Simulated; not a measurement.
The numbers below are computed, except where a source is named.
Problem. Valence configurations of Sg I (all share [Rn]). Code: a radial shooting solver on a logarithmic mesh with Libxc functionals. Model: Dirac Kohn-Sham, PBE, spin-unpolarised, spherical densities, finite nucleus; open shells are shared between the two j in proportion to 2j + 1; Fermi nuclear charge, rms radius 5.97 fm (estimated from 0.836 A^(1/3) + 0.57 fm). Order these by energy: 5f13 6d5 7s2; 5f12 6d6 7s2; 5f13.5 6d4.5 7s2; 5f13.5 6d5 7s1.5; 5f14 6d4 7s2; 5f14 6d4.5 7s1.5; 5f12 6d5 7s1.5 7p1.5; 5f13 6d5 7s1.5 7p0.5; 5f14 6d5 7s1; 5f14 6d4 7s1 7p1.

Solution. From the lowest, in eV above it: 5f14 6d4 7s2 0.000; 5f14 6d4.5 7s1.5 1.586; 5f14 6d5 7s1 3.227; 5f14 6d4 7s1 7p1 5.678; 5f13.5 6d4.5 7s2 13.273; 5f13.5 6d5 7s1.5 14.718; 5f13 6d5 7s2 27.676; 5f13 6d5 7s1.5 7p0.5 30.598; 5f12 6d6 7s2 59.900; 5f12 6d5 7s1.5 7p1.5 68.206. NIST lists [Rn] 5f14 6d4 7s2 as the ground configuration; this level of theory agrees among the configurations tried. The energies are those of spherical spin-averaged densities, not of single terms.

Cost: 10 timed runs behind this took 0.2 to 0.22 s of wall time each (median 0.2 s), on one thread (processor not recorded).
